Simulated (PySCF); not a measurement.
PySCF input (CCSD(T)/cc-pVDZ):

```python
from pyscf import gto, scf, mp, cc as ccmod

mol = gto.M(
    atom='''
    B    -0.27022806   -0.66963628    0.31892411
    H    -1.17342216   -1.47140610    0.40207577
    O     0.82618180   -1.03693406    1.13523972
    H     1.52048099   -0.37518832    1.04024732
    P    -0.26875362    0.85399829   -0.72281691
    H    -1.57406871    0.68027390   -1.27660778
    ''',
    basis='cc-pvdz',
    charge=-1,
    spin=0,
    verbose=4,
)

mf = scf.RHF(mol)
mf.conv_tol = 1e-10
mf.max_cycle = 100
mf.kernel()
mp2 = mp.MP2(mf, frozen=7).run()
cc = ccmod.CCSD(mf, frozen=7)
cc.max_cycle = 100
cc.kernel()
et = cc.ccsd_t()
print(f'E(CCSD(T)) = {cc.e_tot + et:.9f}')
```

Output:

```
PySCF version 2.14.0

[INPUT] verbose = 4
[INPUT] num. atoms = 6
[INPUT] num. electrons = 32
[INPUT] charge = -1
[INPUT] spin (= nelec alpha-beta = 2S) = 0
[INPUT] symmetry False subgroup None
[INPUT] Mole.unit = angstrom
[INPUT] Symbol           X                Y                Z      unit          X                Y                Z       unit  Magmom
[INPUT]  1 B     -0.270228060000  -0.669636280000   0.318924110000 AA   -0.510657024573  -1.265429172273   0.602679222421 Bohr   0.0
[INPUT]  2 H     -1.173422160000  -1.471406100000   0.402075770000 AA   -2.217446510896  -2.780554547014   0.759813086624 Bohr   0.0
[INPUT]  3 O      0.826181800000  -1.036934060000   1.135239720000 AA    1.561257331100  -1.959521382633   2.145292156528 Bohr   0.0
[INPUT]  4 H      1.520480990000  -0.375188320000   1.040247320000 AA    2.873292648708  -0.709003169936   1.965782536613 Bohr   0.0
[INPUT]  5 P     -0.268753620000   0.853998290000  -0.722816910000 AA   -0.507870736785   1.613822878947  -1.365925998104 Bohr   0.0
[INPUT]  6 H     -1.574068710000   0.680273900000  -1.276607780000 AA   -2.974558763147   1.285531360690  -2.412439072689 Bohr   0.0

nuclear repulsion = 82.4587288138424
number of shells = 24
number of NR pGTOs = 114
number of NR cGTOs = 61
basis = cc-pvdz
ecp = {}

******** <class 'pyscf.scf.hf.RHF'> ********
method = RHF
initial guess = minao
damping factor = 0
level_shift factor = 0
DIIS = <class 'pyscf.scf.diis.CDIIS'>
diis_start_cycle = 1
diis_space = 8
diis_damp = 0
SCF conv_tol = 1e-10
SCF conv_tol_grad = None
SCF max_cycles = 100
direct_scf = True
direct_scf_tol = 1e-13
Set gradient conv threshold to 1e-05
Initial guess from minao.
init E= -442.122453841448
  HOMO = -0.213620590935144  LUMO = 0.0712099050132866  gap/eV = 7.75063
cycle= 1 E= -442.008725546204  delta_E= 0.114  |g|= 0.498  |ddm|= 2.05
  HOMO = -0.0294311787877817  LUMO = 0.36014571850083  gap/eV = 10.60093
cycle= 2 E= -442.062456005909  delta_E= -0.0537  |g|= 0.263  |ddm|= 0.643
  HOMO = -0.0525216495052483  LUMO = 0.348129976877281  gap/eV = 10.90229
cycle= 3 E= -442.075730911136  delta_E= -0.0133  |g|= 0.0488  |ddm|= 0.221
  HOMO = -0.0621111931497076  LUMO = 0.350796362987501  gap/eV = 11.23579
cycle= 4 E= -442.076634608061  delta_E= -0.000904  |g|= 0.0118  |ddm|= 0.0771
  HOMO = -0.0587534157660023  LUMO = 0.351904479258288  gap/eV = 11.17457
cycle= 5 E= -442.076712634394  delta_E= -7.8e-05  |g|= 0.00279  |ddm|= 0.0254
  HOMO = -0.0590359836358694  LUMO = 0.351803317823741  gap/eV = 11.17951
cycle= 6 E= -442.076717793872  delta_E= -5.16e-06  |g|= 0.000876  |ddm|= 0.00793
  HOMO = -0.0591218524347958  LUMO = 0.351830516263269  gap/eV = 11.18258
cycle= 7 E= -442.076718412789  delta_E= -6.19e-07  |g|= 0.000275  |ddm|= 0.00275
  HOMO = -0.0591082490699026  LUMO = 0.351870247395975  gap/eV = 11.18329
cycle= 8 E= -442.076718467962  delta_E= -5.52e-08  |g|= 7.36e-05  |ddm|= 0.000818
  HOMO = -0.0591244171249858  LUMO = 0.351868477202327  gap/eV = 11.18369
cycle= 9 E= -442.076718473039  delta_E= -5.08e-09  |g|= 2.32e-05  |ddm|= 0.000214
  HOMO = -0.0591242536220946  LUMO = 0.351870990893307  gap/eV = 11.18375
cycle= 10 E= -442.076718473665  delta_E= -6.25e-10  |g|= 7.22e-06  |ddm|= 7.54e-05
  HOMO = -0.0591243228792679  LUMO = 0.351870626275596  gap/eV = 11.18374
cycle= 11 E= -442.076718473738  delta_E= -7.38e-11  |g|= 1.94e-06  |ddm|= 2.81e-05
  HOMO = -0.05912448819692  LUMO = 0.35187072116351  gap/eV = 11.18375
Extra cycle  E= -442.076718473742  delta_E= -3.3e-12  |g|= 9.76e-07  |ddm|= 5.41e-06
converged SCF energy = -442.076718473742

******** <class 'pyscf.mp.mp2.RMP2'> ********
nocc = 9, nmo = 54
frozen orbitals 7
E(RMP2) = -442.480602892144  E_corr = -0.403884418402631
E(SCS-RMP2) = -442.47504457653  E_corr = -0.398326102788068
E_corr(same-spin) = -0.0996175376481794
E_corr(oppo-spin) = -0.304266880754451

******** <class 'pyscf.cc.ccsd.CCSD'> ********
CC2 = 0
CCSD nocc = 9, nmo = 54
frozen orbitals 7
max_cycle = 100
direct = 0
conv_tol = 1e-07
conv_tol_normt = 1e-05
diis_space = 6
diis_start_cycle = 0
diis_start_energy_diff = 1e+09
Init t2, MP2 energy = -442.480602893809  E_corr(MP2) -0.403884420067541
Init E_corr(CCSD) = -0.403884420068322
cycle = 1  E_corr(CCSD) = -0.421682604620297  dE = -0.0177981846  norm(t1,t2) = 0.0612258
cycle = 2  E_corr(CCSD) = -0.432692960069939  dE = -0.0110103554  norm(t1,t2) = 0.0201169
cycle = 3  E_corr(CCSD) = -0.434334159868421  dE = -0.0016411998  norm(t1,t2) = 0.0107505
cycle = 4  E_corr(CCSD) = -0.436352760145225  dE = -0.00201860028  norm(t1,t2) = 0.00495282
cycle = 5  E_corr(CCSD) = -0.436189063954491  dE = 0.000163696191  norm(t1,t2) = 0.00146159
cycle = 6  E_corr(CCSD) = -0.436116684503009  dE = 7.23794515e-05  norm(t1,t2) = 0.000615537
cycle = 7  E_corr(CCSD) = -0.436125092666239  dE = -8.40816323e-06  norm(t1,t2) = 0.000198759
cycle = 8  E_corr(CCSD) = -0.436131217676123  dE = -6.12500988e-06  norm(t1,t2) = 6.98512e-05
cycle = 9  E_corr(CCSD) = -0.436130731549988  dE = 4.86126135e-07  norm(t1,t2) = 2.90052e-05
cycle = 10  E_corr(CCSD) = -0.436130194344351  dE = 5.37205637e-07  norm(t1,t2) = 1.06743e-05
cycle = 11  E_corr(CCSD) = -0.436130067461918  dE = 1.26882434e-07  norm(t1,t2) = 2.67699e-06
cycle = 12  E_corr(CCSD) = -0.436129927310917  dE = 1.40151e-07  norm(t1,t2) = 9.59107e-07
cycle = 13  E_corr(CCSD) = -0.436129901107732  dE = 2.62031854e-08  norm(t1,t2) = 3.59411e-07
CCSD converged
E(CCSD) = -442.5128483748493  E_corr = -0.4361299011077318
CCSD(T) correction = -0.0129602345718787
E(CCSD(T)) = -442.525808609
```
